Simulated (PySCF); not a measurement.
PySCF was given this input:
```python
from pyscf import gto, scf, dft

mol = gto.Mole()
mol.atom = '''
    C    -0.00131604    0.04523262   -1.08238306
    Cl    0.00077875   -0.02676598    0.64048998
    H    -0.03211593    1.09416315   -1.42147319
    H     0.90873300   -0.42897516   -1.48626886
    H    -0.88195964   -0.48156210   -1.48628921
'''
mol.basis = '6-31g**'
mol.charge = 1
mol.spin = 1
mol.verbose = 4
mol.build()

mf = dft.UKS(mol)
mf.xc = 'pbe0'
mf.kernel()
```

**Question.** Give the HOMO energy at the level PBE0/6-31G** (PySCF).

**Answer.** -16.69 eV

**Question.** Estimate the Mulliken (on the basis functions themselves) charges in atom order that PBE0/6-31G** returns for this input.

**Answer.** C1 -0.60, Cl2 0.64, H3 0.34, H4 0.31, H5 0.31

**Question.** Give the nuclear repulsion energy at the level PBE0/6-31G**.

**Answer.** 52.3232 Eh

**Question.** What is the computed number of basis functions (PBE0/6-31G**)?

**Answer.** 47

**Question.** Predict the total energy from PBE0/6-31G**.

**Answer.** -499.4751 Eh

**Question.** Predict the <S^2> from PBE0/6-31G**.

**Answer.** 0.753

These values belong to the state on which the SCF converged, which isn't shown to be the lowest.
